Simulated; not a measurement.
The numbers below are computed, except where a source is named.
Minus the highest occupied eigenvalue (eV) across the periodic table, ions of charge +3 in their NIST ground configurations, period by period with the f blocks last; some elements are not shown. Code: a radial shooting solver on a logarithmic mesh with Libxc functionals. Model: Dirac Kohn-Sham, PBE, spin-unpolarised, spherical densities, finite nucleus; open shells fill j = l - 1/2 first; Fermi nuclear charge, rms radius of each element as measured or else 0.836 A^(1/3) + 0.57 fm.

B 231.38  C 56.105  N 68.124  O 64.990  F 72.806  Ne 80.474
Mg 96.091  Al 103.98  Si 39.487  P 45.611  S 40.349  Cl 45.205  Ar 49.826
K 54.649  Ca 59.508  Sc 64.416  Ti 34.722  V 36.989  Cr 39.157  Mn 41.242  Fe 43.100  Co 45.037  Ni 46.919  Cu 48.753  Zn 50.542  Ga 52.291  Ge 40.450  As 44.425  Se 36.757  Br 40.261  Kr 42.936
Rb 46.323  Sr 49.710  Zr 28.291  Nb 30.689  Mo 33.006  Tc 35.259  Ru 37.093  Rh 39.233  Pd 41.341  Ag 43.422  Cd 45.481  In 47.522  Sn 35.952  Sb 38.895  Te 32.341  I 35.067  Xe 36.234
Cs 38.809  Ba 41.365  Lu 35.470  Hf 27.448  Ta 29.449  W 31.430  Re 33.387  Os 34.192  Ir 36.068  Pt 37.921  Au 39.755  Hg 41.574  Tl 43.381  Pb 37.452  Bi 39.954  Po 32.351  At 34.741  Rn 32.834
Fr 35.029  Ra 37.192  Lr 36.012  Rf 27.933  Db 27.994  Sg 29.757  Bh 31.496  Hs 32.992
La 43.914  Ce 28.795  Pr 29.937  Nd 30.930  Pm 31.800  Sm 32.566  Eu 33.241  Gd 33.141  Tb 33.645  Dy 34.083  Ho 34.462  Er 34.787  Tm 35.061  Yb 35.287
Ac 39.333  Th 22.824  Pa 24.398  U 25.846  Np 27.196  Pu 28.468  Am 29.672  Cm 29.517  Bk 30.573  Cf 31.581  Es 32.544  Fm 33.467  Md 34.351  No 35.198

Cost: 102 timed runs behind this took 0.03 to 3.8 s of wall time each (median 0.15 s), on one thread (processor not recorded).
